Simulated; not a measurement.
Question: All-electron atom: Fm III in [Rn] 5f12 (the NIST ground configuration). Calculated with a radial shooting solver on a logarithmic mesh with Libxc functionals: Dirac Kohn-Sham, LDA (Slater exchange, Perdew-Wang correlation), spin-unpolarised, spherical densities, finite nucleus; open shells fill j = l - 1/2 first; Fermi nuclear charge, rms radius 5.89 fm (estimated from 0.836 A^(1/3) + 0.57 fm). Some entries of the table are withheld. Estimate them.

| orbital | occ. | eigenvalue (eV) | r(max) (bohr) |
|---|---|---|---|
| 1s1/2 | 2 | -142050.1 | 0.006928 |
| 2s1/2 | 2 | -27422.47 | 0.04257 |
| 2p1/2 | 2 | -26570.81 | (1) |
| 2p3/2 | 4 | -20730.74 | (2) |
| 3s1/2 | 2 | -7110.343 | 0.1208 |
| 3p1/2 | 2 | -6709.859 | 0.1111 |
| 3p3/2 | 4 | -5335.271 | 0.1308 |
| 3d3/2 | 4 | -4700.595 | 0.09981 |
| 3d5/2 | 6 | -4436.227 | 0.1049 |
| 4s1/2 | 2 | -1904.207 | 0.2677 |
| 4p1/2 | 2 | -1716.992 | (3) |
| 4p3/2 | 4 | -1343.602 | (4) |
| 4d3/2 | 4 | -1046.618 | 0.2865 |
| 4d5/2 | 6 | -980.3035 | 0.2969 |
| 4f5/2 | 6 | -588.5223 | 0.2474 |
| 4f7/2 | 8 | -570.0992 | 0.2518 |
| 5s1/2 | 2 | -448.0805 | 0.5441 |
| 5p1/2 | 2 | (5) | 0.5546 |
| 5p3/2 | 4 | (6) | 0.6292 |
| 5d3/2 | 4 | -159.0513 | 0.6658 |
| 5d5/2 | 6 | -144.6831 | 0.6893 |
| 6s1/2 | 2 | -74.4928 | 1.143 |
| 6p1/2 | 2 | -51.4141 | 1.237 |
| 6p3/2 | 4 | -36.6289 | 1.461 |
| 5f5/2 | 6 | -20.7683 | (7) |
| 5f7/2 | 6 | -18.7980 | (8) |
| 7s1/2 | 0 | -15.8543 | 2.848 |
| 6d3/2 | 0 | -13.7752 | (9) |
| 6d5/2 | 0 | -12.9541 | (10) |

Answer: 
(1) 2p1/2 r(max) (bohr): 0.02952
(2) 2p3/2 r(max) (bohr): 0.03956
(3) 4p1/2 r(max) (bohr): 0.2627
(4) 4p3/2 r(max) (bohr): 0.3000
(5) 5p1/2 eigenvalue (eV): -370.3512
(6) 5p3/2 eigenvalue (eV): -273.0573
(7) 5f5/2 r(max) (bohr): 0.8188
(8) 5f7/2 r(max) (bohr): 0.8368
(9) 6d3/2 r(max) (bohr): 2.046
(10) 6d5/2 r(max) (bohr): 2.164

Run time: the calculation behind this needed 0.2 s of wall time on one thread (processor not recorded).
